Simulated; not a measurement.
Abstraction of H: C3H7N + C2H7GaN → C3H6N + C2H8GaN

Species: C3H7N (allylamine) `C=CCN`, singlet; C2H7GaN `C[N](C)[GaH]`, doublet; C3H6N `C=CC[NH]`, doublet; C2H8GaN `C[N](C)[GaH2]`, singlet. A radical takes H: the energy is the difference in strength between the N–H bond broken and the Ga–H bond made.

Shapes, held fixed at every level: PBE0-D4/def2-TZVP. Flexible molecules stand in one conformer, not always the lowest. Programs: an electronic-structure code. Electronic energies: no zero-point or thermal term.

```csv
level,kind,ΔE (kJ/mol),less CCSD(T)/def2-TZVPP,core time (sum over the molecules)
HF/def2-TZVPP,Hartree–Fock,+44.5,-34.3,–
PBE-D4/def2-TZVPP,GGA,+86.3,+7.5,51 s
B3LYP-D4/def2-TZVPP,global hybrid,+77.3,-1.5,65 s
PBE0-D4/def2-TZVPP,global hybrid,+82.1,+3.3,55 s
B2PLYP/def2-TZVPP,double hybrid,+81.3,+2.5,93 s
CCSD/def2-TZVPP,coupled cluster or CI,+74.6,-4.2,–
CCSD(T)/def2-TZVPP,coupled cluster or CI,+78.8,0.0,22 min
```

The highest level, CCSD(T)/def2-TZVPP, gives ΔE = +78.8 kJ/mol; the levels span +44.5 to +86.3. The column of differences is taken from that level and isn't an error. No measured value is set beside it here. Open shells run unrestricted. Relativity is left out for Ga. Outer-core shells of Ga are correlated, in sets that cover them unevenly. Core time is wall time times threads, on shared x86 and Arm servers, and rough.

Cost: 23 timed runs behind this (inputs of 10 to 12 atoms) took 1.6 s to 3.2 min of wall time each (median 6 s), on 2 to 4 threads of various AMD EPYC, Arm Neoverse and Intel Xeon processors (where recorded), plus one NVIDIA H100 GPU for one of the runs. Some hosts and some GPUs were shared, so the times are rough. The program was a development build.
